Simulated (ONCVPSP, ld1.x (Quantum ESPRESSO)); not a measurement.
**Hardness and transferability of assorted potentials**

Generated with ld1.x 7.5 (TM, RRKJ, ultrasoft, PAW), atompaw 4.2 or ONCVPSP 4.0.1. The cutoff is in Ry: for ld1.x and atompaw files where the sum of valence levels is converged to 10 mRy in a Bessel basis, for ONCV files where the hardest occupied wave has 1 mHa per electron of residual kinetic energy. The error is the largest all-electron minus pseudo excitation energy over each file’s own four to seven test configurations (ionisations up to +4, promotions, holes and added fractions of an electron), all of which were solved. The labels leave out finer settings (local radius, basis sizes, second energies), which also bear on the numbers. Spin-polarised tests are not counted. The rows are a selection from randomly drawn settings: files with unsolved tests, undetermined cutoffs or missed reference levels are left out.

A true bound ghost makes a file unfit for plane-wave use even where its test errors are small: the radial tests pick states by their node count and pass the ghost by.

```csv
element,potential,cutoff (Ry),largest error (meV),bound ghosts
C,"ONCV, PBE, scalar-relativistic, rc 1.05/2.50/2.05 (spd), local smoothed, core correction yes, reference 2s1.5 2p2.5, qcut 6.8/5.1/5.3, projectors 2/2/2",40,+1728,none
Ti,"ONCV, PBEsol, fully relativistic, rc 1.60/2.20/1.95 (spd), local smoothed, core correction yes, reference 3s2 3p6 3d2 4s1.5 4p0.5, qcut 7.1/5.6/8.2, projectors 2/2/2",50,+13,none
Ga,"ONCV, PBE, fully relativistic, rc 1.25/1.10/1.40 (spd), local smoothed, core correction no, reference 3s2 3p6 3d10 4s2 4p0.5, qcut 11.2/14.1/10.3, projectors 3/3/1",119,+175,none
Ge,"ONCV, LDA (Perdew-Wang 92), scalar-relativistic, rc 1.40/2.40/2.05 (spd), local smoothed, core correction yes, reference 4s2 4p2, qcut 4.7/3/4.7, projectors 3/2/2",190,-348,s
As,"ONCV, PBE, scalar-relativistic, rc 1.05/0.95/0.95 (spd), local smoothed, core correction yes, reference 3s2 3p6 3d10 4s2 4p2.5, qcut 13.7/15.5/17.7, projectors 2/2/2",239,-89,none
Sr,"ONCV, PBE, scalar-relativistic, rc 2.65/2.40/2.00 (spd), local smoothed, core correction no, reference 4s2 4p6 5s2, qcut 3.8/6.9/5, projectors 3/2/2",15,-335,none
Ac,"ONCV, PBE, scalar-relativistic, rc 2.75/3.60/1.55/3.35 (spdf), local smoothed, core correction yes, reference 5d10 6s2 6p6 6d1 7s1.75 7p0.25, qcut 4/3.4/9.7/3.8, projectors 2/2/2/1",72,-7.6,"s, p"
```

Q: Fill in the row for S: ONCV, PBE, scalar-relativistic, rc 1.35/1.65 (sp), local s, core correction yes, reference 3s2 3p2.5, qcut 6/5.5, projectors 0/2.

A: cutoff 28 Ry, largest error +14 meV, bound ghosts: none.

Q: Fill in the row for Rh: ONCV, LDA (Perdew-Zunger), scalar-relativistic, rc 1.65/1.30/2.05 (spd), local smoothed, core correction no, reference 4s2 4p6 4d6, qcut 9.4/8.3/6.6, projectors 3/2/2.

A: cutoff 67 Ry, largest error +54 meV, bound ghosts: none.

Q: Fill in the row for V: TM, LDA (PZ), scalar-relativistic, rc 1.85/2.85/2.30 (spd), local smoothed, core correction no, reference 3d3 4s1 4p0.

A: cutoff 45 Ry, largest error +274 meV, bound ghosts: none.

Cost: 10 timed runs behind this needed 2.3 to 11 s of wall time each (median 5.2 s), on one thread (processor not recorded).
